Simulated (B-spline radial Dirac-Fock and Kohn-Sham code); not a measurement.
**Magnetic form factor of the 5f shell of Pa⁺**

System: Pa⁺, configuration 1s2 2s2 2p6 3s2 3p6 3d10 4s2 4p6 4d10 4f14 5s2 5p6 5d10 5f2 6s2 6p6 6d2 (not the ground configuration).

Input of the calculation (task.json; shells as n, l, electrons):

```json
{"items": [{
  "Z": 91,
  "q": 1,
  "cfg": [[1, 0, 2], [2, 0, 2], [2, 1, 6], [3, 0, 2], [3, 1, 6], [3, 2, 10], [4, 0, 2], [4, 1, 6], [4, 2, 10], [4, 3, 14], [5, 0, 2], [5, 1, 6], [5, 2, 10], [5, 3, 2], [6, 0, 2], [6, 1, 6], [6, 2, 2]],
  "A": 231,
  "rrms": 5.6995,
  "do": ["scatter"],
  "s": [0.0, 0.05, 0.1, 0.15, 0.2, 0.25, 0.3, 0.35, 0.4, 0.45, 0.5, 0.6, 0.7, 0.8, 0.9, 1.0, 1.1, 1.2, 1.4, 1.6, 1.8, 2.0, 2.5, 3.0, 3.5, 4.0, 5.0, 6.0],
  "pz": [0, 0.1, 0.2, 0.3, 0.4, 0.5, 0.6, 0.8, 1.0, 1.2, 1.4, 1.6, 1.8, 2.0, 2.5, 3.0, 4.0, 5.0, 7.0, 10.0, 15.0, 20.0, 30.0, 40.0, 60.0, 100.0],
  "hv_scatter": [1000, 2000, 8047.8, 10000, 17479.3, 30000, 50000, 100000]
}]}
```

Run with: `python xray_run.py task.json out`

Level of theory: Dirac-Fock densities; an atomic code on a B-spline grid. ⟨j_K⟩ is the integral of the 5f radial density with the spherical Bessel function j_K(4πsr), s = sin θ/λ.

```
s (Å⁻¹)     ⟨j0⟩     ⟨j2⟩     ⟨j4⟩    ⟨j6⟩
      0   1.0000   0.0000   0.0000  0.0000
   0.05   0.9461   0.0212   0.0003  0.0000
    0.1   0.8066   0.0725   0.0034  0.0001
   0.15   0.6285   0.1295   0.0127  0.0011
    0.2   0.4531   0.1737   0.0279  0.0039
   0.25   0.3032   0.1983   0.0461  0.0088
    0.3   0.1864   0.2043   0.0639  0.0156
   0.35   0.1017   0.1959   0.0791  0.0236
    0.4   0.0444   0.1780   0.0904  0.0319
   0.45   0.0086   0.1549   0.0974  0.0397
    0.5  -0.0114   0.1298   0.1003  0.0467
    0.6  -0.0219   0.0822   0.0961  0.0568
    0.7  -0.0139   0.0451   0.0831  0.0613
    0.8  -0.0017   0.0201   0.0665  0.0607
    0.9   0.0087   0.0055   0.0497  0.0564
      1   0.0152  -0.0016   0.0348  0.0497
    1.1   0.0182  -0.0037   0.0227  0.0420
    1.2   0.0184  -0.0030   0.0136  0.0342
    1.4   0.0144   0.0015   0.0029  0.0203
    1.6   0.0087   0.0057  -0.0008  0.0103
```

Radial moments of the shell: ⟨r²⟩ = 3.040, ⟨r⁴⟩ = 21.77, ⟨r⁶⟩ = 329.7 in powers of bohr.
